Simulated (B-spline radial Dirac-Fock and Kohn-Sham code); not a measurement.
X-ray lines that fill the M5 vacancy in Bk

System: the Bk atom, configuration [Rn] 5f11 (not the ground configuration).

Model: independent-particle rates on relativistic LDA orbitals of the hole state (multipoles up to L = 3, Coulomb Auger matrix elements, transition energies from Dirac-Fock). Program: a B-spline atomic structure program.

```csv
line,multipole,energy (eV),width (meV),share (%)
Mζ1 (M5-N3),E1,2875.1,6.13,2.56
Mα2 (M5-N6),E1,–,10.5,4.40
Mα1 (M5-N7),E1,–,206,86.2
M5-O3,E1,3878.7,1.48,0.617
M5-P3,E1,4103.5,0.193,0.0806
M5-O6,E1,4123.4,0.738,0.308
M5-O7,E1,4125.9,13.9,5.81
```

The listed lines hold 100.0 % of the radiative rate. A dash stands for an energy that rests on an unreliable hole state. The radiative width is 0.239 eV in the length form and 0.240 eV in the velocity form; the two differ because the transition energies are not eigenvalue differences of the potential that gave the orbitals.

Values without a named source are computed, but for edge energies of neutral atoms, which are taken from tables.
